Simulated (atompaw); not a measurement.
**Sn (Z = 50): PAW (atompaw) pseudisation with PBEsol, scalar-relativistic reference atom.**

Sn, PAW, made with atompaw 4.2.0.5 (PBEsol, scalar-relativistic). Core [Kr] 4d10, reference 5s2 5p2. Waves: 5s (bound): rc 3.00 bohr; 5s channel at 2.25 Ry: rc 3.00 bohr; 5p (bound): rc 3.00 bohr; 5p channel at 0.4 Ry: rc 3.00 bohr. Local part: troulliermartins scheme with l = 2 at 0 Ry, radius 2.20 bohr. Core correction: smooth core density matched at 2.70 bohr. Augmentation charge: sinc compensation charge, radius 2.70 bohr; PAW radius 3.00 bohr; waves and projectors: custom polynom vanderbiltortho.

All-electron outer shells of the reference configuration (PBEsol, scalar-relativistic, ld1.x):

| shell | level (eV) | outermost node (bohr) | outermost maximum (bohr) |
| --- | --- | --- | --- |
| 4p | -89.56 | 0.41 | 0.79 |
| 4d | -25.79 | 0.39 | 0.88 |
| 5s | -10.59 | 0.98 | 2.01 |
| 5p | -3.71 | 1.09 | 2.55 |

Problem. Does this generation succeed?

Solution. No. atompaw 4.2.0.5 stopped with "atompaw: The overlap operator has at least one negative eigenvalue!": the overlap operator built from these waves and projectors is not positive definite.

Time and hardware: the atompaw run behind this lasted 2.4 s of wall time on one thread (processor not recorded).
